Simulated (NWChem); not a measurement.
|  | SMILES | formula | geometry optimised at |
|---|---|---|---|
| A | C#CBOC | C3H5BO | PBE0/def2-SVP |
| B | s1c(c(O)cc1)F | C4H3FOS | PBE0/def2-SVP |
| C | N#COB(C)O | C2H4BNO2 | PBE0/def2-SVP |
| D | CB(C#C)O | C3H5BO | PBE0/def2-SVP |

Rank by dipole moment, lowest first, as NWChem gives it at B3LYP/def2-SVP. Flexible species stand in one conformer each, which need not be the lowest.

B (0.24 D), A (1.18 D), D (1.46 D), C (2.73 D)
